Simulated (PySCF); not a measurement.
Job file and geometry (Å, from GFN2-xTB) of an NMR shielding run on SMILES P1(C2CC2)[C@H](CC)[C@H]1C, C$_{8}$H$_{15}$P, GIAO PBE0/pcSseg-1 NMR shielding, non-relativistic, gas phase in PySCF 2.14.0, density-fitted response routines; density fitting, a coarse starting grid and PySCF grid level 2 are the driver's defaults:

```
$ OMP_NUM_THREADS=1 python probes_run.py task.json out

{"job": {"kind": "nmr", "xc": "PBE0", "basis": "pcSseg-1"}, "charge": 0, "multiplicity": 1}
C     -3.081119    -0.405698     1.486782
C     -1.785554    -1.198583     1.335235
C     -0.719245    -0.356654     0.673496
C     -0.729507    -0.200126    -0.821618
C     -0.601106     1.156179    -1.465530
P      0.719814    -1.172822    -0.170585
C      1.986466     0.162588     0.016050
C      3.430175    -0.241921    -0.088467
C      2.802864     0.549908    -1.185727
H     -3.851858    -1.017103     1.949870
H     -2.917009     0.472241     2.108235
H     -3.439360    -0.074233     0.514590
H     -1.969410    -2.091526     0.733031
H     -1.439004    -1.526379     2.318578
H     -0.469332     0.540337     1.235525
H     -1.446292    -0.842011    -1.330363
H     -0.242766     1.065664    -2.489597
H     -1.575867     1.644285    -1.488103
H      0.087950     1.791646    -0.916071
H      1.754260     0.941037     0.735724
H      3.651075    -1.282266    -0.278651
H      4.145640     0.243776     0.558519
H      3.080345     1.587137    -1.304586
H      2.597106     0.045699    -2.118779
```

Task: What does the program print?

Result: 
```
coarse grid: 19616 points
cycle   1  E = -654.5010199064  dE =  1.111e+00  |g| = 4.662e-01  |ddm| = 4.375e+00
cycle   2  E = -654.4827966335  dE =  1.822e-02  |g| = 5.464e-01  |ddm| = 9.405e-01
cycle   3  E = -654.5603954921  dE = -7.760e-02  |g| = 7.166e-02  |ddm| = 5.950e-01
cycle   4  E = -654.5615157255  dE = -1.120e-03  |g| = 3.687e-02  |ddm| = 1.568e-01
cycle   5  E = -654.5618562342  dE = -3.405e-04  |g| = 8.220e-03  |ddm| = 4.695e-02
cycle   6  E = -654.5618723733  dE = -1.614e-05  |g| = 2.816e-03  |ddm| = 1.402e-02
cycle   7  E = -654.5618742815  dE = -1.908e-06  |g| = 4.958e-04  |ddm| = 3.420e-03
final grid: 182176 points
cycle   8  E = -654.6188486334  dE = -7.649e-05  |g| = 1.153e-02  |ddm| = 5.247e-02
cycle   9  E = -654.6188238499  dE =  2.478e-05  |g| = 1.508e-02  |ddm| = 2.565e-02
cycle  10  E = -654.6188829817  dE = -5.913e-05  |g| = 1.604e-03  |ddm| = 1.704e-02
cycle  11  E = -654.6188836578  dE = -6.761e-07  |g| = 3.808e-04  |ddm| = 2.579e-03
cycle  12  E = -654.6188836916  dE = -3.378e-08  |g| = 1.237e-04  |ddm| = 5.264e-04
cycle  13  E = -654.6188836955  dE = -3.905e-09  |g| = 3.131e-05  |ddm| = 2.152e-04
cycle  14  E = -654.6188836957  dE = -2.381e-10  |g| = 8.393e-06  |ddm| = 3.834e-05
converged SCF energy = -654.6188836957

GIAO shielding tensors (ppm)
atom      isotropic    diamagn.    paramagn.     s11        s22        s33       span
  0 C      169.631     246.264     -76.633    156.280    164.995    187.619     31.339
  1 C      154.192     245.565     -91.373    142.338    147.688    172.549     30.212
  2 C      145.391     258.099    -112.708    110.184    143.026    182.963     72.779
  3 C      158.299     258.626    -100.328    131.373    149.203    194.320     62.947
  4 C      167.372     247.753     -80.381    154.942    161.216    185.958     31.016
  5 P      519.024     968.557    -449.533    305.117    357.684    894.272    589.155
  6 C      178.443     249.728     -71.284    152.106    155.626    227.598     75.492
  7 C      180.258     257.116     -76.858    148.048    177.833    214.892     66.844
  8 C      180.916     253.301     -72.385    148.727    179.622    214.400     65.674
  9 H       30.534      26.660       3.873     25.536     27.188     38.878     13.342
 10 H       30.668      29.699       0.969     26.695     28.909     36.399      9.704
 11 H       30.614      30.351       0.263     25.509     30.861     35.471      9.962
 12 H       31.179      31.915      -0.737     25.474     31.107     36.955     11.480
 13 H       29.434      30.717      -1.283     23.234     29.155     35.912     12.678
 14 H       30.825      36.916      -6.090     24.911     31.923     35.643     10.732
 15 H       31.042      35.274      -4.232     25.218     28.349     39.559     14.341
 16 H       29.904      31.220      -1.316     24.805     27.463     37.445     12.640
 17 H       29.762      30.867      -1.105     24.066     28.052     37.169     13.103
 18 H       30.710      33.761      -3.050     25.733     31.064     35.334      9.602
 19 H       31.785      34.174      -2.389     23.237     31.347     40.772     17.535
 20 H       31.398      32.204      -0.806     25.311     29.071     39.813     14.502
 21 H       31.093      30.768       0.326     24.845     26.431     42.004     17.159
 22 H       31.097      30.822       0.275     25.632     26.208     41.450     15.818
 23 H       31.553      31.966      -0.413     26.138     29.383     39.137     12.999
```

Size and cost of the density-fitted run: 235 basis functions, 68 s wall time on 1 thread of an Arm Neoverse V1, shared host; peak memory 1 GiB.
